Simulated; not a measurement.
Fr72+, 15 electrons, occupied as [Ne] 3s2 3p3 (the NIST ground configuration).

All-electron calculation, scalar-relativistic Kohn-Sham, PBEsol, spin-unpolarised, spherical densities, point nucleus. Program: a radial shooting solver on a logarithmic mesh with Libxc functionals.

Energy parts (eV):
part                       energy
total                  -482025.89
kinetic                 577945.89
electron-nucleus      -1094569.77
Hartree                  39835.71
exchange-correlation     -5237.72

Orbitals (lengths in bohr, moments of r in powers of bohr; <r^-3> diverges for s and p1/2; r(90%) holds 90 % of the orbital's charge):
orbital  occ.  eigenvalue (eV)  <r^-3>  <1/r>       <r^4>  r(90%)
1s          2        -107841.1       -  111.6   2.612e-07  0.0272
2s          2        -24748.81       -  26.53  0.00003497  0.0958
2p          6        -21905.68   38480  22.73  0.00002976  0.0920
3s          2        -9931.004       -  10.58   0.0009614   0.218
3p          3        -9107.322   10930  9.496    0.001019   0.222
3d          0        -8506.498    1319  8.871   0.0006793   0.202
4s          0        -5267.927       -  5.560     0.01075   0.395
4p          0        -4935.139    4417  5.128     0.01190   0.406

The highest occupied level is 3p at -9107.3 eV. For comparison, the ionisation energy in NIST's Atomic Spectra Database is 8950 eV (theoretical). In exact Kohn-Sham theory the highest level is minus the ionisation energy, but local and semilocal functionals leave it too shallow, through self-interaction and a potential that decays too fast; potentials with the right tail come closer. The density falls to 0.001 e/bohr^3 at r = 0.47 bohr. Summed over all electrons, <r^2> = 0.1619 bohr^2, which gives a Langevin (diamagnetic) susceptibility term of -0.128 x 10^-6 cm^3/mol.

Beside tabulated values, note that spin-unpolarised runs miss the spin-polarisation part of the exchange energy of open shells, and scalar-relativistic runs lack spin-orbit coupling.

Cost: the run behind this took 0.11 s of wall time on one thread (processor not recorded).
